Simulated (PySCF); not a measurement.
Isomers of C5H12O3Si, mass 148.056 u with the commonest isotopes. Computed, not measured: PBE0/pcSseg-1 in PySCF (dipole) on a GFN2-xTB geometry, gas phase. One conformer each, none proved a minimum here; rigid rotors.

**Question.** Order these by rotational constant B, largest first.
A. `[CH3:1][CH2:2][O:3][SiH:4]1[O:5][CH2:6][CH2:7][CH2:8][O:9]1` with C1–C2–O3–Si4 176°, C2–O3–Si4–O5 -78°, O3–Si4–O5–C6 -143°, Si4–O5–C6–C7 45°, O5–C6–C7–C8 -60°, C6–C7–C8–O9 62°
B. `[CH3:1][O:2][SiH:3]1[O:4][C@@H:5]([CH3:6])[C@H:7]([CH3:8])[O:9]1` with C1–O2–Si3–O4 105°, O2–Si3–O4–C5 114°, Si3–O4–C5–C6 -108°, O4–C5–C7–C8 96°, C5–C7–O9–Si3 26°
C. `[CH3:1][O:2][C:3](=[O:4])[CH2:5][SiH2:6][CH2:7][CH2:8][OH:9]` with C1–O2–C3–O4 1°, O2–C3–C5–Si6 84°, C3–C5–Si6–C7 174°, C5–Si6–C7–C8 173°, Si6–C7–C8–O9 63°
D. `[CH3:1][O:2][Si@H:3]1[O:4][C@@H:5]([CH3:6])[C@@H:7]([CH3:8])[O:9]1` with C1–O2–Si3–O4 99°, O2–Si3–O4–C5 134°, Si3–O4–C5–C6 -156°, O4–C5–C7–C8 -88°, C5–C7–O9–Si3 -20°

**Answer.** B (996.3 MHz), D (950.2 MHz), A (781.8 MHz), C (492.3 MHz).

**Question.** Order these by dipole moment, largest first.
A. `[CH3:1][O:2][Si@H:3]1[O:4][C@@H:5]([CH3:6])[C@@H:7]([CH3:8])[O:9]1` with C1–O2–Si3–O4 99°, O2–Si3–O4–C5 134°, Si3–O4–C5–C6 -156°, O4–C5–C7–C8 -88°, C5–C7–O9–Si3 -20°
B. `[CH3:1][CH2:2][O:3][SiH:4]1[O:5][CH2:6][CH2:7][CH2:8][O:9]1` with C1–C2–O3–Si4 176°, C2–O3–Si4–O5 -78°, O3–Si4–O5–C6 -143°, Si4–O5–C6–C7 45°, O5–C6–C7–C8 -60°, C6–C7–C8–O9 62°
C. `[CH3:1][O:2][C:3](=[O:4])[CH2:5][SiH2:6][CH2:7][CH2:8][OH:9]` with C1–O2–C3–O4 1°, O2–C3–C5–Si6 84°, C3–C5–Si6–C7 174°, C5–Si6–C7–C8 173°, Si6–C7–C8–O9 63°

**Answer.** C (2.82 D), B (1.51 D), A (0.78 D).

**Question.** Order these by rotational constant A, largest first.
A. `[CH3:1][O:2][Si@H:3]1[O:4][C@@H:5]([CH3:6])[C@@H:7]([CH3:8])[O:9]1` with C1–O2–Si3–O4 99°, O2–Si3–O4–C5 134°, Si3–O4–C5–C6 -156°, O4–C5–C7–C8 -88°, C5–C7–O9–Si3 -20°
B. `[CH3:1][O:2][C:3](=[O:4])[CH2:5][SiH2:6][CH2:7][CH2:8][OH:9]` with C1–O2–C3–O4 1°, O2–C3–C5–Si6 84°, C3–C5–Si6–C7 174°, C5–Si6–C7–C8 173°, Si6–C7–C8–O9 63°
C. `[CH3:1][CH2:2][O:3][SiH:4]1[O:5][CH2:6][CH2:7][CH2:8][O:9]1` with C1–C2–O3–Si4 176°, C2–O3–Si4–O5 -78°, O3–Si4–O5–C6 -143°, Si4–O5–C6–C7 45°, O5–C6–C7–C8 -60°, C6–C7–C8–O9 62°
D. `[CH3:1][O:2][SiH:3]1[O:4][C@@H:5]([CH3:6])[C@H:7]([CH3:8])[O:9]1` with C1–O2–Si3–O4 105°, O2–Si3–O4–C5 114°, Si3–O4–C5–C6 -108°, O4–C5–C7–C8 96°, C5–C7–O9–Si3 26°

**Answer.** B (3531 MHz), C (3243 MHz), A (2621 MHz), D (2494 MHz).

| SMILES | point group | Ia (u·Å²) | Ib (u·Å²) | Ic (u·Å²) | κ | μa (D) | μb (D) | μc (D) |
| --- | --- | --- | --- | --- | --- | --- | --- | --- |
| CO[Si@H]1O[C@@H](C)[C@@H](C)O1 | C1 | 192.78 | 531.86 | 596.88 | -0.88 | 0.01 | 0.78 | 0.04 |
| CO[SiH]1O[C@@H](C)[C@H](C)O1 | C1 | 202.62 | 507.23 | 607.03 | -0.80 | 0.01 | 0.06 | 0.66 |
| CCO[SiH]1OCCCO1 | C1 | 155.82 | 646.42 | 716.96 | -0.94 | 1.16 | 0.93 | 0.27 |
| COC(=O)C[SiH2]CCO | C1 | 143.12 | 1026.61 | 1038.37 | -1.00 | 0.73 | 1.16 | 2.46 |

Cost: 4 timed runs behind this (PBE0/pcSseg-1 NMR shielding; inputs of 21 atoms) took 37 to 45 s of wall time each, on one thread of Arm Neoverse V1 or Intel Xeon 6975P-C. The hosts were shared with other jobs.
